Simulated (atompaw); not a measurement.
Building the PAW (atompaw) potential for argon (PBE, scalar-relativistic).

Input for atompaw 4.2.0.5:

```
Ar 18
GGA-PBE scalarrelativistic loggrid 1500 logderivrange -4 5 226
3 3 0 0 0 0
0 0 0
c
c
v
c
v
1
1.35 1.00 1.15 0.95
y
-1.3
n
y
-0.2
n
custom rrkj vanderbiltortho besselshape
bessel
1.30
1.30
1.35
1.35
PWSCFOUT
UPFDX 0.0125d0 UPFXMIN -7.d0 UPFZMESH 18.d0
END
```

Command:

```bash
atompaw < Ar.input > Ar.log
```

The program printed (summary file):

```
Completed calculations for Ar (AE)

 Exchange-correlation type: GGA, Perdew-Burke-Ernzerhof

 Radial integration grid is logarithmic
 r0 =   4.4816477E-04 h =   8.0669659E-03   n =      1500 rmax =   8.0000000E+01

 Scalar relativistic calculation

 AEatom converged in  32 iterations
   nz     =  18.00
   delta  =       9.167536679170E-17

 All Electron Orbital energies:
  n  l      occupancy      energy
  1  0      2.0000000E+00 -2.2934201E+02
  2  0      2.0000000E+00 -2.1828401E+01
  3  0      2.0000000E+00 -1.7850570E+00
  2  1      6.0000000E+00 -1.6896306E+01
  3  1      6.0000000E+00 -7.5482734E-01

 Total energy
   Total                    :    -1058.45974942553039

 ---
 Completed calculations for Ar (SC)

 Exchange-correlation type: GGA, Perdew-Burke-Ernzerhof

 Radial integration grid is logarithmic
 r0 =   4.4816477E-04 h =   8.0669659E-03   n =      1500 rmax =   8.0000000E+01

 Scalar relativistic calculation

 SCatom converged in   3 iterations
   nz     =  18.00
   delta  =       6.029616136051E-17

 Valence Electron Orbital energies:
  n  l      occupancy      energy
   3  0      2.0000000E+00 -1.7850570E+00
   3  1      6.0000000E+00 -7.5482734E-01

 Total energy
   Total                    :    -1058.45974942397265
   Valence                  :      -95.08094913766111

 PAW parameters:
       lmax =            1
         rc =    1.3496097707156829
        irc =          994
   rc_shape =    1.0012229996004500
    rc_vloc =    1.1577611927967197
    rc_core =   0.95389493799351788
   Vloc: truncated form - Vps(r)=A.sin(qr)/r for r<rc
   Projector type: RRKJ pseudization + Vanderbilt ortho.
   Bessel compensation charge shape zeroed at   1.0012E+00

 Number of basis functions     4
 No.   n  nodes  l      Energy         Cp coeff         Occ
  1    3    2    0   -0.1785057E+01  0.9109870E+03  0.2000000E+01
  2  999    3    0   -0.1300000E+01  0.5815902E+03  0.0000000E+00
  3    3    1    1   -0.7548273E+00  0.1164745E+04  0.6000000E+01
  4  999    2    1   -0.2000000E+00  0.6174898E+03  0.0000000E+00

 Eigenvalues of overlap operator (in the basis of projectors):
    1        4.30176528E-01
    2        8.29088346E-01
    3        5.41241936E+03
    4        5.75121414E+03

 Orbital leakage outside PAW augmentation regions
   orb  is_core?  %out_of_sphere
   1 0    T          -0.00
   2 0    T           0.03
   3 0    F          48.81
   2 1    T           0.05
   3 1    F          62.14

 Summary of PAW energies
   Total valence energy     :    -95.08104277294804
   Smooth energy            :     90.50956037290372
   One center               :   -185.59060314585176
   Smooth kinetic           :     17.01372187664674
   Vloc energy              :      8.54086186203869
   Smooth exch-corr         :    -10.17267616063336
   One-center xc            :    -51.45755393584814

  Detected negative values for pseudo core + nhat
    which may cause trouble
  Please try reducing rc_core and or adjusting compensation charge shape
```

The run took about 1.5 s on one core of a shared server CPU.
